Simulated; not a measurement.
**Nudged elastic band run: BrCl₂H₇Si₃**

Input:

```yaml
crystal:
  periodic: [false, false, false]
  atoms:
    - { symbol: Si, position_ang: [0.198107, -0.062271, -0.34708] }
    - { symbol: Cl, position_ang: [-0.037432, -0.549592, 1.703001] }
    - { symbol: Si, position_ang: [2.523363, -0.018063, -0.72237] }
    - { symbol: H, position_ang: [3.094187, -1.3558, -0.345814] }
    - { symbol: H, position_ang: [2.782034, 0.261286, -2.176892] }
    - { symbol: H, position_ang: [3.146771, 1.061875, 0.117161] }
    - { symbol: Si, position_ang: [-1.063579, 1.879048, -0.787919] }
    - { symbol: H, position_ang: [-2.51814, 1.577784, -0.56972] }
    - { symbol: H, position_ang: [-0.607265, 2.981973, 0.128979] }
    - { symbol: H, position_ang: [-0.818362, 2.280539, -2.217349] }
    - { symbol: Cl, position_ang: [-0.602908, -1.62048, -1.492415] }
    - { symbol: Br, position_ang: [-3.739412, 0.349958, 2.333974] }
    - { symbol: H, position_ang: [-2.372163, -0.084357, 2.156143] }
basis:
  gaussian: { orbitals: def2-SVP }
hamiltonian:
  xc: pbe
neb:
  order_check: false
  images: 7
  f_tol: 0.03
  max_iterations: 60
  final_atoms:
    - { symbol: Si, position_ang: [-0.4503882, -0.10086086, -0.75061757] }
    - { symbol: Cl, position_ang: [0.55474151, 1.17822638, 2.55110911] }
    - { symbol: Si, position_ang: [1.86840586, -0.42789972, -0.36514365] }
    - { symbol: H, position_ang: [2.09374117, -1.22562882, 0.88659745] }
    - { symbol: H, position_ang: [2.39693949, -1.19015616, -1.55121971] }
    - { symbol: H, position_ang: [2.56515207, 0.90125312, -0.28056741] }
    - { symbol: Si, position_ang: [-1.39936832, 2.05816505, -0.78446792] }
    - { symbol: H, position_ang: [-2.7692925, 1.9280086, -1.39365462] }
    - { symbol: H, position_ang: [-1.49555095, 2.64026841, 0.59517217] }
    - { symbol: H, position_ang: [-0.5458275, 2.94008647, -1.65736664] }
    - { symbol: Cl, position_ang: [-0.89787773, -0.92825403, -2.62685664] }
    - { symbol: Br, position_ang: [-1.60948696, -1.30220383, 0.82292397] }
    - { symbol: H, position_ang: [-0.32598694, 0.23089538, 2.33379045] }
  initial_path:
    images:
      - { positions_ang: [[0.198107, -0.062271, -0.34708], [-0.037432, -0.549592, 1.703001], [2.523363, -0.018063, -0.72237], [3.094187, -1.3558, -0.345814], [2.782034, 0.261286, -2.176892], [3.146771, 1.061875, 0.117161], [-1.063579, 1.879048, -0.787919], [-2.51814, 1.577784, -0.56972], [-0.607265, 2.981973, 0.128979], [-0.818362, 2.280539, -2.217349], [-0.602908, -1.62048, -1.492415], [-3.739412, 0.349958, 2.333974], [-2.372163, -0.084357, 2.156143]] }
      - { positions_ang: [[0.14727948, -0.04725457, -0.26202322], [-0.04066673, -0.42091264, 1.89538089], [2.41787155, -0.01391378, -0.71876577], [2.95966595, -1.36116972, -0.48097061], [2.6343674, 0.37321269, -2.12771324], [3.09606458, 0.96249941, 0.15817405], [-1.05513527, 1.86512465, -0.77617699], [-2.49102074, 1.55835618, -0.70024735], [-0.71052933, 2.94689275, 0.1730593], [-0.69746888, 2.29330523, -2.14301061], [-0.70277208, -1.64698051, -1.30861567], [-3.42869926, 0.26186869, 1.94322209], [-2.14375566, -0.06912839, 2.12738612]] }
      - { positions_ang: [[0.09645196, -0.03223813, -0.17696644], [-0.04390146, -0.29223328, 2.08776077], [2.31238009, -0.00976456, -0.71516155], [2.82514489, -1.36653945, -0.61612722], [2.48670081, 0.48513938, -2.07853448], [3.04535817, 0.86312383, 0.19918709], [-1.04669155, 1.85120131, -0.76443498], [-2.46390148, 1.53892836, -0.83077469], [-0.81379367, 2.9118125, 0.21713961], [-0.57657576, 2.30607145, -2.06867221], [-0.80263616, -1.67348103, -1.12481634], [-3.11798651, 0.17377939, 1.55247019], [-1.91534833, -0.05389977, 2.09862925]] }
      - { positions_ang: [[0.04562444, -0.0172217, -0.09190966], [-0.0471362, -0.16355393, 2.28014066], [2.20688864, -0.00561534, -0.71155732], [2.69062384, -1.37190917, -0.75128383], [2.33903421, 0.59706607, -2.02935572], [2.99465175, 0.76374824, 0.24020014], [-1.03824782, 1.83727796, -0.75269296], [-2.43678223, 1.51950054, -0.96130204], [-0.917058, 2.87673225, 0.26121991], [-0.45568264, 2.31883768, -1.99433382], [-0.90250024, -1.69998154, -0.94101701], [-2.80727377, 0.08569008, 1.16171828], [-1.68694099, -0.03867116, 2.06987237]] }
      - { positions_ang: [[-0.00520308, -0.00220526, -0.00685288], [-0.05037093, -0.03487457, 2.47252055], [2.10139719, -0.00146612, -0.7079531], [2.55610279, -1.37727889, -0.88644044], [2.19136761, 0.70899276, -1.98017696], [2.94394534, 0.66437265, 0.28121318], [-1.02980409, 1.82335462, -0.74095095], [-2.40966297, 1.50007272, -1.09182938], [-1.02032233, 2.84165201, 0.30530021], [-0.33478952, 2.3316039, -1.91999543], [-1.00236433, -1.72648205, -0.75721768], [-2.49656102, -0.00239923, 0.77096637], [-1.45853366, -0.02344254, 2.0411155]] }
      - { positions_ang: [[-0.11649936, -0.02686916, -0.19279405], [0.10090718, 0.26840067, 2.49216769], [2.04314936, -0.10807452, -0.62225073], [2.44051238, -1.33936637, -0.44318097], [2.24276058, 0.23420553, -1.87293764], [2.84924702, 0.72359277, 0.14076803], [-1.12219515, 1.88205723, -0.75183019], [-2.49957035, 1.60705669, -1.16728569], [-1.13912949, 2.79130611, 0.3777682], [-0.38754902, 2.48372455, -1.85433823], [-0.97624268, -1.52692505, -1.22462742], [-2.27479251, -0.32735038, 0.78395577], [-1.17539698, 0.04014194, 2.11428424]] }
      - { positions_ang: [[-0.22779564, -0.05153306, -0.37873522], [0.25218529, 0.57167591, 2.51181483], [1.98490152, -0.21468292, -0.53654837], [2.32492198, -1.30145385, 7.851e-05], [2.29415355, -0.2405817, -1.76569833], [2.7545487, 0.78281289, 0.00032288], [-1.2145862, 1.94075983, -0.76270943], [-2.58947773, 1.71404066, -1.242742], [-1.25793664, 2.74096021, 0.45023619], [-0.44030851, 2.63584519, -1.78868103], [-0.95012103, -1.32736804, -1.69203716], [-2.05302399, -0.65230153, 0.79694517], [-0.8922603, 0.10372642, 2.18745297]] }
      - { positions_ang: [[-0.33909192, -0.07619696, -0.56467639], [0.4034634, 0.87495115, 2.53146197], [1.92665369, -0.32129132, -0.45084601], [2.20933157, -1.26354134, 0.44333798], [2.34554652, -0.71536893, -1.65845902], [2.65985039, 0.84203301, -0.14012226], [-1.30697726, 1.99946244, -0.77358868], [-2.67938512, 1.82102463, -1.31819831], [-1.3767438, 2.69061431, 0.52270418], [-0.493068, 2.78796583, -1.72302384], [-0.92399938, -1.12781104, -2.1594469], [-1.83125547, -0.97725268, 0.80993457], [-0.60912362, 0.1673109, 2.26062171]] }
      - { positions_ang: [[-0.4503882, -0.10086086, -0.75061757], [0.55474151, 1.17822638, 2.55110911], [1.86840586, -0.42789972, -0.36514365], [2.09374117, -1.22562882, 0.88659745], [2.39693949, -1.19015616, -1.55121971], [2.56515207, 0.90125312, -0.28056741], [-1.39936832, 2.05816505, -0.78446792], [-2.7692925, 1.9280086, -1.39365462], [-1.49555095, 2.64026841, 0.59517217], [-0.5458275, 2.94008647, -1.65736664], [-0.89787773, -0.92825403, -2.62685664], [-1.60948696, -1.30220383, 0.82292397], [-0.32598694, 0.23089538, 2.33379045]] }
```

Launched with:

```bash
$ dft run input.yaml --threads 4 --pin off --max-ram 5120MiB --backend cpu --events-out ev --progress --plain --runs-dir out
```

Output, in part (warnings, iteration lines, the closing report on the highest movable image, with atoms numbered from 0):

```
NEB end point (image 0): max|allowed force component| = 2.489e-2 eV/Å (the criterion of neb.relax_end_points is 1.000e-2)
NEB end point (image 8): max|allowed force component| = 2.823e-2 eV/Å (the criterion of neb.relax_end_points is 1.000e-2)
NEB iter   1: max|band force component| = 6.969e0 eV/Å  barrier→ = 4.1039 eV  barrier← = 4.0850 eV  Δτ_max = 0.1996 Å  (243 SCF iters)
NEB iter   2: max|band force component| = 2.812e0 eV/Å  barrier→ = 2.3552 eV  barrier← = 2.3363 eV  Δτ_max = 0.2000 Å  (236 SCF iters)
NEB iter   3: max|band force component| = 1.187e0 eV/Å  barrier→ = 1.7612 eV  barrier← = 1.7423 eV  Δτ_max = 0.1985 Å  (203 SCF iters)
NEB iter   4: max|band force component| = 8.597e-1 eV/Å  barrier→ = 1.4837 eV  barrier← = 1.4648 eV  Δτ_max = 0.2000 Å  (210 SCF iters)
NEB iter   5: max|band force component| = 9.240e-1 eV/Å  barrier→ = 1.2605 eV  barrier← = 1.2416 eV  Δτ_max = 0.1046 Å  (199 SCF iters)
NEB iter   6: max|band force component| = 9.084e-1 eV/Å  barrier→ = 1.1256 eV  barrier← = 1.1067 eV  Δτ_max = 0.1002 Å  (196 SCF iters)
NEB iter   7: max|band force component| = 5.480e-1 eV/Å  barrier→ = 1.0842 eV  barrier← = 1.0653 eV  CI = image 4  Δτ_max = 0.2000 Å  (200 SCF iters)
NEB iter   8: max|band force component| = 3.641e-1 eV/Å  barrier→ = 1.2685 eV  barrier← = 1.2496 eV  CI = image 4  Δτ_max = 0.1695 Å  (205 SCF iters)
NEB iter   9: max|band force component| = 3.143e-1 eV/Å  barrier→ = 1.2393 eV  barrier← = 1.2204 eV  CI = image 4  Δτ_max = 0.1661 Å  (206 SCF iters)
NEB iter  10: max|band force component| = 1.819e-1 eV/Å  barrier→ = 1.2348 eV  barrier← = 1.2159 eV  CI = image 4  Δτ_max = 0.1400 Å  (199 SCF iters)
NEB iter  11: max|band force component| = 1.001e-1 eV/Å  barrier→ = 1.2168 eV  barrier← = 1.1979 eV  CI = image 4  Δτ_max = 0.1995 Å  (200 SCF iters)
NEB iter  12: max|band force component| = 1.735e-1 eV/Å  barrier→ = 1.2029 eV  barrier← = 1.1840 eV  CI = image 4  Δτ_max = 0.1010 Å  (195 SCF iters)
NEB iter  13: max|band force component| = 1.846e-1 eV/Å  barrier→ = 1.1956 eV  barrier← = 1.1767 eV  CI = image 4  Δτ_max = 0.1003 Å  (201 SCF iters)
NEB iter  14: max|band force component| = 1.815e-1 eV/Å  barrier→ = 1.1905 eV  barrier← = 1.1716 eV  CI = image 4  Δτ_max = 0.1014 Å  (201 SCF iters)
NEB iter  15: max|band force component| = 1.465e-1 eV/Å  barrier→ = 1.1855 eV  barrier← = 1.1666 eV  CI = image 4  Δτ_max = 0.0910 Å  (201 SCF iters)
NEB iter  16: max|band force component| = 1.001e-1 eV/Å  barrier→ = 1.1816 eV  barrier← = 1.1627 eV  CI = image 4  Δτ_max = 0.0522 Å  (196 SCF iters)
NEB iter  17: max|band force component| = 4.304e-2 eV/Å  barrier→ = 1.1800 eV  barrier← = 1.1611 eV  CI = image 4  Δτ_max = 0.0455 Å  (192 SCF iters)
NEB iter  18: max|band force component| = 3.817e-2 eV/Å  barrier→ = 1.1790 eV  barrier← = 1.1601 eV  CI = image 4  Δτ_max = 0.0385 Å  (198 SCF iters)
NEB iter  19: max|band force component| = 3.938e-2 eV/Å  barrier→ = 1.1782 eV  barrier← = 1.1593 eV  CI = image 4  Δτ_max = 0.0192 Å  (192 SCF iters)
NEB iter  20: max|band force component| = 2.310e-2 eV/Å  barrier→ = 1.1777 eV  barrier← = 1.1588 eV  CI = image 4  Δτ_max = 0.0143 Å  (186 SCF iters)
NEB iter  21: max|band force component| = 2.716e-2 eV/Å  barrier→ = 1.1774 eV  barrier← = 1.1585 eV  CI = image 4  Δτ_max = 0.0164 Å  (30 SCF iters)
NEB iter  22: max|band force component| = 5.450e-2 eV/Å  barrier→ = 1.1772 eV  barrier← = 1.1583 eV  CI = image 4  Δτ_max = 0.0192 Å  (30 SCF iters)
NEB iter  23: max|band force component| = 1.806e-2 eV/Å  barrier→ = 1.1771 eV  barrier← = 1.1582 eV  CI = image 4  Δτ_max = 0.0000 Å  (402 SCF iters)
Total energy: -118782.74256807 eV, -4365.1852755419 hartree
Atom 0 at    -0.201322     0.052161    -0.277585 Å, force     0.013676     0.004235     0.000229 eV/Å
Atom 1 at     0.403865     0.498722     2.125932 Å, force     0.007536     0.004086     0.002176 eV/Å
Atom 2 at     2.118387    -0.276803    -0.589477 Å, force    -0.002868     0.004194     0.004722 eV/Å
Atom 3 at     2.483137    -1.607725     0.006557 Å, force    -0.001770     0.001200    -0.000413 eV/Å
Atom 4 at     2.418681    -0.289482    -2.064286 Å, force    -0.002843    -0.000940     0.003023 eV/Å
Atom 5 at     2.895450     0.817945     0.088595 Å, force     0.004599    -0.000511    -0.001140 eV/Å
Atom 6 at    -1.288255     2.092732    -0.740242 Å, force    -0.003502     0.001956    -0.002905 eV/Å
Atom 7 at    -2.562988     1.787851    -1.472770 Å, force     0.002041     0.000986     0.000451 eV/Å
Atom 8 at    -1.557036     2.836843     0.534561 Å, force    -0.000830    -0.000846     0.000631 eV/Å
Atom 9 at    -0.379588     2.913150    -1.620357 Å, force    -0.000372    -0.001295     0.002006 eV/Å
Atom 10 at    -0.857167    -1.434898    -1.642789 Å, force    -0.010635    -0.007863    -0.004586 eV/Å
Atom 11 at    -2.380199    -0.653425     1.283068 Å, force     0.001792    -0.001364    -0.001410 eV/Å
Atom 12 at    -1.107764    -0.035172     2.148493 Å, force    -0.006825    -0.003838    -0.002784 eV/Å
Dipole moment:     0.111287     0.247677    -0.083166 e Å
```

The run converged. The band force fell under the threshold earlier too, but the program's further tests of the path sent the band on. A vibrational analysis at the climbing image gives one clearly imaginary mode, 268i cm⁻¹: a first-order saddle point. The orbitals stay closed-shell, which can raise the energy where a bond breaks towards radicals; this wasn't checked here.

Final band (atoms are numbered from 1 in the order of the input):

```csv
image,path coordinate (Å),energy (eV),Si1–Cl2 (Å),Br12–H13 (Å),Si1–Br12 (Å)
0,0.00,0.00,2.12,1.45,4.78
1,1.09,0.02,2.12,1.45,4.41
2,2.19,0.05,2.13,1.45,4.02
3,3.28,0.38,2.19,1.47,3.52
4,4.38,1.18,2.52,1.66,2.77
5,5.25,0.49,3.11,2.06,2.39
6,6.13,0.09,3.64,2.31,2.30
7,7.00,0.02,3.81,2.45,2.29
8,7.88,0.02,3.68,2.51,2.29
```

Run time: 6 min on 4 threads of Arm Neoverse V2, on a shared host, peak memory 0.29 GiB.
